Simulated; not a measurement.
Reactions of `FB(Cl)Br`.

Gas-phase electronic energies from the program, PBE0-D4/def2-TZVP geometries. CCSD(T)/CBS adds triple-zeta CCSD(T) − MP2 to the extrapolated MP2 energy (def2 sets, frozen cores). This one scheme is used for every species, atoms too. Open shells (•) are unrestricted, without spin–orbit coupling. Spin–orbit coupling would lower the free atoms: a little for F. Bonds to Br are less sure, by a few kJ/mol each and by 10 to 20 or more in all where they break to atoms, as the def2 sets lack core-valence functions. Scalar relativity is left out up to krypton. One conformer a species, not always the lowest. Close contacts that the SMILES don't draw, and that count in the energies: Cl···B 2.39 Å in `CBC(F)Cl`.

(1) Order these by ΔE at CCSD(T)/CBS, lowest first. (Estimate.)
A. `FB(Cl)Br` + `O[SiH3]` → `[SiH3]OB(Cl)Br` + H–F
B. `FB(Cl)Br` + HBr → `ClB(Br)Br` + H–F
C. `FB(Cl)Br` + `C[SiH](O)F` → `FB(F)Cl` + `C[SiH](O)Br`
D. `FB(Cl)Br` + H₂O → `OB(F)Br` + HCl
E. `FB(Cl)Br` → `Cl[B]Br`• + F•
F. `FB(Cl)Br` + `CBC(O)F` → `OB(F)Br` + `CBC(F)Cl`
G. `FB(Cl)Br` + NH₃ → `NB(F)Br` + HCl
H. `FB(Cl)Br` + H₂ → `ClBBr` + H–F

Largest T1 diagnostic: 0.013, for `Cl[B]Br`•.

## Answers

(1) F (-74.8 kJ/mol), D (-55.9 kJ/mol), G (-44.3 kJ/mol), C (-22.2 kJ/mol), A (-9.4 kJ/mol), B (+58.9 kJ/mol), H (+104.5 kJ/mol), E (+698.9 kJ/mol).

Wall times of runs on species here (2 to 11 atoms): PBE0-D4/def2-TZVP relaxation (19 runs), 0.15 to 47 s each; PBE0-D4/def2-TZVP vibrational analysis (17 runs), 0.15 s to 2.7 min each. They ran on 2 to 4 threads of various AMD EPYC and Arm Neoverse processors (where recorded). Some hosts were shared, and the program was a development build.
